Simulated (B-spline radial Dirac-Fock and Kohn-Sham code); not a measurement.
# Scattering functions of At⁴⁴⁺

System: astatine as At⁴⁴⁺, configuration [Kr] 4d5.

Input file task.json (cfg lists n, l and occupation; rrms is the nuclear radius in fm):

```json
{"items": [{
  "Z": 85,
  "q": 44,
  "cfg": [[1, 0, 2], [2, 0, 2], [2, 1, 6], [3, 0, 2], [3, 1, 6], [3, 2, 10], [4, 0, 2], [4, 1, 6], [4, 2, 5]],
  "A": 210,
  "rrms": 5.5391,
  "do": ["scatter"],
  "s": [0.0, 0.05, 0.1, 0.15, 0.2, 0.25, 0.3, 0.35, 0.4, 0.45, 0.5, 0.6, 0.7, 0.8, 0.9, 1.0, 1.1, 1.2, 1.4, 1.6, 1.8, 2.0, 2.5, 3.0, 3.5, 4.0, 5.0, 6.0],
  "pz": [0, 0.1, 0.2, 0.3, 0.4, 0.5, 0.6, 0.8, 1.0, 1.2, 1.4, 1.6, 1.8, 2.0, 2.5, 3.0, 4.0, 5.0, 7.0, 10.0, 15.0, 20.0, 30.0, 40.0, 60.0, 100.0],
  "hv_scatter": [5000, 8047.8, 10000, 17479.3, 50000, 100000, 200000, 1000000]
}]}
```

Command: `python xray_run.py task.json out`

The computed values come from a B-spline atomic structure program: Dirac-Fock densities. f₀ is the Fourier transform of the spherical electron density, S the Waller-Hartree incoherent function, and s = sin θ/λ. The electron scattering factor follows from the Mott-Bethe formula f_e = 0.023934 Å⁻¹·(Z − f₀)/s².

```
s (Å⁻¹)      f₀       S  f_e (Å)
      0  41.000   0.000        –
   0.05  40.957   0.037  421.647
    0.1  40.830   0.149  105.717
   0.15  40.619   0.332   47.210
    0.2  40.326   0.584   26.731
   0.25  39.955   0.902   17.250
    0.3  39.510   1.279   12.097
   0.35  38.995   1.711    8.988
    0.4  38.415   2.191    6.969
   0.45  37.775   2.713    5.582
    0.5  37.082   3.269    4.587
    0.6  35.562   4.462    3.287
    0.7  33.908   5.719    2.496
    0.8  32.174   6.999    1.976
    0.9  30.408   8.272    1.613
      1  28.657   9.516    1.349
    1.1  26.959  10.717    1.148
    1.2  25.344  11.872    0.992
    1.4  22.440  14.033    0.764
    1.6  20.021  16.006    0.608
    1.8  18.061  17.797    0.494
      2  16.478  19.408    0.410
    2.5  13.512  22.719    0.274
      3  11.151  25.276    0.196
    3.5   9.110  27.383    0.148
      4   7.483  29.170    0.116
      5   5.544  31.987    0.076
      6   4.650  34.036    0.053
```

f₀ starts at the number of electrons, 41, and has fallen to half at s ≈ 1.56 Å⁻¹. The sum of ⟨r²⟩ over the electrons is 2.318 bohr². For an ion f_e diverges as s goes to zero, because of the net charge.
